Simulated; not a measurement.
Reactions of C2H9AlGe, SMILES `[AlH2][CH2][CH2][GeH3]`.

Calculated with an electronic-structure code (gas phase, PBE0-D4/def2-TZVP geometries, no zero-point term in ΔE). CBS: MP2 limit from def2 TZ/QZ plus the TZ coupled-cluster correction, frozen cores. This one scheme is used for every species. DFT in def2-TZVPP. def2 core potentials past Kr. For Ge, I outer-core shells are correlated without core-valence functions, which leaves a few kJ/mol of doubt a bond. Scalar relativity is left out up to krypton. One conformer a species, not always the lowest.

| reaction | ωB97M-V (kJ/mol) |
| --- | --- |
| `[AlH2][CH2][CH2][GeH3]` + `OCBCl` → `ClBC[O][GeH3]` + `C[CH2][AlH2]` | -32 |
| `[AlH2][CH2][CH2][GeH3]` + H₂O → `OC[CH2][GeH3]` + `[AlH3]` | 68 |
| `[AlH2][CH2][CH2][GeH3]` + `N=CF` → `N=[C](F)[AlH2]` + `C[CH2][GeH3]` | -17 |
| `[AlH2][CH2][CH2][GeH3]` + H₂ → `C[CH2][GeH3]` + `[AlH3]` | -32 |
| `[AlH2][CH2][CH2][GeH3]` + HI → `[GeH3][I]` + `C[CH2][AlH2]` | -101 |
| `[AlH2][CH2][CH2][GeH3]` + dimethylamine → `C[N](C)[GeH3]` + `C[CH2][AlH2]` | -15 |
| `[AlH2][CH2][CH2][GeH3]` + H–F → `F[CH2][GeH3]` + `[CH3][AlH2]` | 40 |
| `[AlH2][CH2][CH2][GeH3]` + `CC[SiH2]F` → `CC[SiH](F)[AlH2]` + `C[CH2][GeH3]` | 5 |

Question: Give the CCSD(T)/CBS values in the same order. (An estimate is asked.)

Answer: the program gave: -28, 75, -17, -30, -98, -15, 55, 0 kJ/mol.

Largest T1 diagnostic: 0.014, for `N=[C](F)[AlH2]`.

Wall-clock times of runs on species here (2 to 13 atoms): PBE0-D4/def2-TZVPP single point (20 runs), 0.05 to 4.5 s each on 2 to 4 threads; PBE0-D4/def2-TZVP vibrational analysis (16 runs), 0.15 s to 3.4 min each on 2 to 4 threads, plus one NVIDIA H100 GPU for one of the runs. They ran on various AMD EPYC, Arm Neoverse and Intel Xeon processors (where recorded). Some hosts and some GPUs were shared with other jobs. The program was a development build.
